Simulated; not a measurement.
All-electron atom: Po XI in [Xe] 4f14 5d6. Calculated with a radial shooting solver on a logarithmic mesh with Libxc functionals: scalar-relativistic Kohn-Sham, SCAN, spin-polarised, spherical densities, finite nucleus; open shells are filled with parallel spins first (spin-orbit coupling, left out, can overturn this in heavy ions); meta-GGA in the generalised Kohn-Sham scheme; Fermi nuclear charge, rms radius 5.5628 fm.

Normalised radial functions P(r) = r R(r), r in bohr:

```
   r/bohr * 4f down, o 5d up (the largest magnitude, 1.57, reaches the edge; | marks zero, & curves that meet)
0.0006843                             &
0.0008982                             &
 0.001188                             &
  0.00156                             &
 0.002048                             &
 0.002688                             &
 0.003528                             &
 0.004668                             &
 0.006127                             &
 0.008042                             &
  0.01056                             &
  0.01397                             &
  0.01833                             *o
  0.02406                             *o
  0.03158                             * o
  0.04146                             *  o
  0.05485                             |*   o
    0.072                             |  *  o
   0.0945                             |    * o
    0.124                             |     o  *
   0.1641                             | o            *
   0.2154                        o    |                     *
   0.2828                   o         |                         *
   0.3712                    o        |                          *
   0.4872                            o|                      *
   0.6446                             |          o   *
   0.8461                             |       *          o
    1.111                             |  *              o
    1.458                             |*          o
    1.929                             *    o
    2.532                             *o
    3.323                             &
```

4f down: eigenvalue -334.90 eV, 0 radial nodes, <r> = 0.426 bohr, 90 % of the charge inside 0.669 bohr. 5d up: eigenvalue -182.64 eV, 2 radial nodes at r = 0.177, 0.497 bohr, <r> = 1.04 bohr, 90 % of the charge inside 1.50 bohr.

The calculation behind this took 0.31 s on one thread (processor not recorded).
